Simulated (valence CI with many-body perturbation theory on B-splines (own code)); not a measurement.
# Valence orbitals of Rf XXIII

Calculated by configuration interaction combined with many-body perturbation theory (CI+MBPT): four valence electrons over a frozen Dirac-Fock core [Xe] 4f14 5d10, radial functions for each j: 7 s, 7 p, 7 d, 7 f, 4 g, 2 h, with the one-electron correlation potential Σ1, the two-electron term Σ2, the three-electron term Σ3, Breit, model QED; selected CI, second order for the rest, scaled by the run's own slope (own B-spline code, finite nucleus).

No measured levels were compared; by estimate terms of the open shell hold to a few per cent of their energy, and close levels can change places; configurations with another count of f electrons can be misplaced by thousands of cm⁻¹. The start configuration was taken from a lighter ion of the sequence.

These are the spectroscopic orbitals of the CI (the correlating ones are not listed), shaped by the core and the other valence electrons. h is the expectation value of the core's Dirac-Fock operator, without the valence repulsion; Σ1 is computed up to l = 3 at one energy for each symmetry, that of its lowest orbital but kept below the first core excitation, so for empty shells it is not the orbital's own correlation shift; Breit and QED include the response of the core.

| Orbital | h (hartree) | Σ1 (cm⁻¹) | Breit (cm⁻¹) | QED (cm⁻¹) | ⟨r⟩ (bohr) |
| --- | --- | --- | --- | --- | --- |
| 6s1/2 | -21.736 | -25360 | 4043 | 3556 | 0.9513 |
| 7s1/2 | -13.606 | -8214 | 1993 | 1715 | 1.516 |
| 8s1/2 | -9.3683 | -3855 | 1069 | 932 | 2.221 |
| 6p1/2 | -20.255 | -25602 | 6262 | 531 | 0.9874 |
| 7p1/2 | -12.842 | -8233 | 3027 | 254 | 1.581 |
| 8p1/2 | -8.9252 | -3973 | 1658 | 143 | 2.303 |
| 6p3/2 | -18.424 | -22259 | 2475 | 589 | 1.093 |
| 7p3/2 | -11.932 | -7684 | 1272 | 301 | 1.706 |
| 8p3/2 | -8.3974 | -3796 | 878 | 174 | 2.452 |
| 6d3/2 | -16.198 | -16531 | 1761 | -173 | 1.182 |
| 7d3/2 | -10.736 | -6573 | 944 | -88.8 | 1.838 |
| 8d3/2 | -7.6792 | -3481 | 569 | -52.6 | 2.622 |
| 6d5/2 | -15.882 | -15063 | 1020 | -51.6 | 1.208 |
| 7d5/2 | -10.568 | -6154 | 557 | -25.5 | 1.869 |
| 8d5/2 | -7.5787 | -3295 | 351 | -14.8 | 2.659 |
| 5f5/2 | -21.643 | -23280 | 277 | -557 | 0.7222 |
| 6f5/2 | -13.194 | -10051 | 269 | -192 | 1.350 |
| 5f7/2 | -21.46 | -22130 | -700 | -413 | 0.7317 |
| 6f7/2 | -13.11 | -9924 | -106 | -137 | 1.360 |
| 5g7/2 | -15.343 |  | -894 | -190 | 0.8724 |
| 5g9/2 | -15.332 |  | -1157 | -166 | 0.8749 |

Among the shells of the start configuration 5f2 6s2, Σ1 is largest in size for 6s1/2, where it is 0.53 % of h.

Lowest root of each symmetry, sizes in configuration state functions:

| J | Parity | Roots | Reference | Variational | Second order | Change by selected CI (cm⁻¹) | Change by second order (cm⁻¹) |
| --- | --- | --- | --- | --- | --- | --- | --- |
| 0 | even | 6 | 38 | 10459 | 88737 | -10787 | -9 |
| 1 | even | 7 | 79 | 20228 | 225594 | -9993 | -28 |
| 2 | even | 17 | 134 | 31991 | 442818 | -9147 | -25 |
| 3 | even | 15 | 134 | 30021 | 532368 | -8801 | -81 |
| 4 | even | 19 | 141 | 30340 | 576372 | -8534 | -68 |
| 5 | even | 13 | 107 | 27275 | 439688 | -8433 | -79 |
| 6 | even | 13 | 83 | 28443 | 350173 | -8758 | -36 |
| 7 | even | 7 | 47 | 17900 | 265267 | -5466 | -8 |
| 8 | even | 7 | 29 | 14419 | 213335 | -5619 | -7 |
| 9 | even | 2 | 9 | 8168 | 112201 | -5482 | -8 |
| 10 | even | 2 | 3 | 5600 | 87465 | -5722 | -6 |
| 0 | odd | 4 | 26 | 10733 | 90690 | -8276 | -6 |
| 1 | odd | 13 | 75 | 30811 | 265011 | -7512 | -7 |
| 2 | odd | 19 | 108 | 32000 | 424608 | -8025 | -21 |
| 3 | odd | 21 | 120 | 31984 | 528843 | -8247 | -52 |
| 4 | odd | 22 | 115 | 32000 | 540923 | -5946 | -47 |
| 5 | odd | 18 | 96 | 31993 | 518703 | -6897 | -36 |
| 6 | odd | 12 | 69 | 31988 | 413391 | -6146 | -16 |
| 7 | odd | 8 | 44 | 28761 | 288916 | -6387 | -8 |
| 8 | odd | 4 | 25 | 16147 | 174673 | -6855 | -10 |
| 9 | odd | 1 | 12 | 7940 | 116095 | -7719 | -13 |

Cost: the run behind this took 6.7 min of wall time on one thread of Intel Xeon at 2.3 GHz. The host was shared with other jobs.
